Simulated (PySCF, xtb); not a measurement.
C4H10O, SMILES CCCCO.

GFN2-xTB (xtb) at its own geometry gives an orbital gap of 12.11 eV and a dipole moment of 1.69 D.

Coordinates come from a PBE0-D3(BJ)/def2-SVP optimisation. One conformer was computed; it need not be the lowest.

Problem. What does PBE/def2-TZVP in PySCF give? (An estimate is asked for; the answer gives what the named calculation found.)

Solution. gap 6.36 eV (levels -6.09 and 0.27 eV), dipole 1.44 D.
